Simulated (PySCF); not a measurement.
# ¹⁹F chemical shifts

PySCF 2.14.0 with density-fitted response routines calculation with GFN2-xTB geometry and PBE0/pcSseg-1 with gauge-including orbitals; one averaged value for each set of equivalent atoms, non-relativistic, no solvent model, a single conformation.

Shieldings were converted by a linear fit to measured shifts: ¹⁹F (scatter 6.0 ppm rms, 7.0 ppm with the 5 outliers that the fit left out vs CFCl3, solution or neat liquid, with a term for F on sp3 carbon). Occasional misses reach two or three times the rms, and more in compound classes unlike the fitted ones.

Task: Give the ¹⁹F shifts of `Cn1nccc1F`, `CO[Si](C)(OC)C(F)F`.

Result: 
| compound | environment | δ (ppm) |
| --- | --- | --- |
| Cn1nccc1F | aryl fluorine | -140.3 |
| CO[Si](C)(OC)C(F)F | fluorine of a CF2 group (×2) | -138.1 |

Task: Order these by ¹⁹F shift, lowest first.
A. Cc1nnsc1C(F)(F)F
B. NNCC(F)(F)F
C. Cn1nccc1F
D. C[C@@H]1C(=O)N(C)C[C@@H]1F
E. O=C1[SiH2]O[SiH2][C@H]1F
F. CC(=O)N/C=C(/C)CF

Result: F (-230.4 ppm, fluorine on an sp3 carbon), E (-221.2 ppm, fluorine on an sp3 carbon), D (-190.5 ppm, fluorine on an sp3 carbon), C (-140.3 ppm, aryl fluorine), B (-72.8 ppm, fluorine of a CF3 group), A (-54.5 ppm, fluorine of a CF3 group).

Run times: 8 timed runs behind this (PBE0/pcSseg-1 NMR shielding; inputs of 12 to 19 atoms) took 13 s to 1.8 min of wall time each (median 26 s), on one thread of various Arm Neoverse and Intel Xeon processors. The hosts were shared with other jobs, which can slow a run.
